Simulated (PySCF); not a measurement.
Screening by computed properties: pick the candidate that meets the target.

Species are written as SMILES; each is one conformer at its optimised geometry, gas phase, non-relativistic unless stated; the electronic structure was computed with PySCF and density fitting.

Dipoles, sizes and rotational constants follow the conformer. The torsions of the flexible species, by atom-mapped SMILES:
- `[CH2:1]=[CH:2]/[CH:3]=[CH:4]/[O:5][C:6]([CH3:7])=[O:8]`: C1–C2–C3–C4 180°, C3–C4–O5–C6 180°, C4–O5–C6–C7 180°
- `[CH2:1]=[CH:2][C@@H:3]1[CH2:4][C:5](=[CH2:6])[C@@H:7]1[C:8]([F:9])([F:10])[F:11]`: C1–C2–C3–C4 -125°, C5–C7–C8–F9 -172°
- `[CH3:1][O:2][C:3]1=[CH:4][C:5](=[O:6])[CH2:7][CH2:8]1`: C1–O2–C3–C4 0°

The conformers of `O=C[C@H]1COCC[SiH2]1` aren't listed.

Question: Wanted: HOMO energy below -8 eV (CAM-B3LYP/def2-SVPD) and lowest triplet excitation (Tamm–Dancoff) above 4 eV (TDA CAM-B3LYP/def2-SVPD), at PBE0-D3(BJ)/def2-SVP geometries. Which candidate meets both?
A. `C=C/C=C/OC(C)=O`
B. `C=C[C@@H]1CC(=C)[C@@H]1C(F)(F)F`
C. `O=C[C@H]1COCC[SiH2]1`
D. `[NH2][Cu]<-[S]1CCCC1`

Answer: B. Computed values:
| species | HOMO energy | lowest triplet excitation (Tamm–Dancoff) |
| --- | --- | --- |
| C=C[C@@H]1CC(=C)[C@@H]1C(F)(F)F | -8.98 eV | 4.19 eV |
| O=C[C@H]1COCC[SiH2]1 | -8.70 eV | 3.61 eV |
| C=C/C=C/OC(C)=O | -7.75 eV | 3.04 eV |
| [NH2][Cu]<-[S]1CCCC1 | -6.51 eV | 3.84 eV |

Question: Wanted: lowest singlet excitation above 6 eV (TDDFT CAM-B3LYP/def2-SVPD) and static isotropic polarisability above 84 au (CAM-B3LYP/def2-SVPD), at PBE0-D3(BJ)/def2-SVP geometries. Which candidate meets both?
A. `C=C[C@@H]1CC(=C)[C@@H]1C(F)(F)F`
B. `C=C/C=C/OC(C)=O`
C. `COC1=CC(=O)CC1`
D. `C(=O)[C@H]1COCC[SiH2]1`

Answer: A. Computed values:
```
                        species  lowest singlet excitation  static isotropic polarisability
         C(=O)[C@H]1COCC[SiH2]1                    4.18 eV                          89.3 au
                 COC1=CC(=O)CC1                    4.38 eV                          78.3 au
                C=C/C=C/OC(C)=O                    5.40 eV                          91.7 au
C=C[C@@H]1CC(=C)[C@@H]1C(F)(F)F                    6.86 eV                          97.1 au
```

Timing: 5 timed runs behind this (TDDFT CAM-B3LYP/def2-SVPD; inputs of 16 to 20 atoms) needed 43 s to 9.7 min of wall time each (median 2.1 min), on 1 to 2 threads of various AMD EPYC and Arm Neoverse processors (where recorded). Some hosts were shared, so the times are rough.
